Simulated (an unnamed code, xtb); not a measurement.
**Ranking isomers of CClFSi−**

4 gas-phase structures of CClFSi−, found in a search over its isomers (lower ones may exist). Each was relaxed with GFN2-xTB:

A. the doublet with the links of `F/[Si-]=[C]\Cl`
B. the doublet with the links of `F/[Si-]=[C]/Cl`
C. the doublet with the links of `F/[C]=[Si-]/Cl`
D. a doublet given by its coordinates

D (Å):

```xyz
4

C    -0.6152    0.0132    0.8021
Cl    1.8852    0.0320   -1.6820
F     0.6195   -2.4003   -0.9165
Si    0.3266   -0.8830   -0.3169
```

Close contacts (Å): C1–Si4 1.72, Cl2–Si4 2.26, F3–Si4 1.66.

Task: Which do you expect lowest at r2SCAN-D4/def2-SVPD, and how would the others follow?

Result: Calculated order at r2SCAN-D4/def2-SVPD: B (0.0), D (1.0), C (9.1), A (18.8) kcal/mol. Less than 1 kcal/mol parts B and D, so the order within that pair means little.

Energies above the lowest of each column, in kcal/mol; the last columns are at BLYP-D3(BJ)/def2-SVPD geometries (a dash: not run or not comparable):

```
structure  GFN2-xTB  HF/STO-3G  r2SCAN-D4/def2-SVPD  BLYP-D3(BJ)/def2-SVPD  CCSD(T)/def2-SVPD
        B      16.3       39.7                  0.0                    0.0                0.0
        D       0.0       47.6                  1.0                    3.0                1.3
        C      19.9        0.0                  9.1                    8.8                  –
        A      20.6       79.2                 18.8                    2.4                2.1
```

CCSD(T)/def2-SVPD puts B lowest of those it was run on; GFN2-xTB picks D, HF/STO-3G picks C. Frequencies (BLYP-D3(BJ)/def2-SVPD) were run for A, B, D alone. Open shells are spin-unrestricted, some with notable spin contamination. Large T1 diagnostics make some coupled-cluster values less sure.

Over these structures GFN2-xTB departs from r2SCAN-D4/def2-SVPD by 6.6 kcal/mol on average once a common shift is removed. The r2SCAN-D4/def2-SVPD energy: about 1.7 s on a shared host (unnamed code).
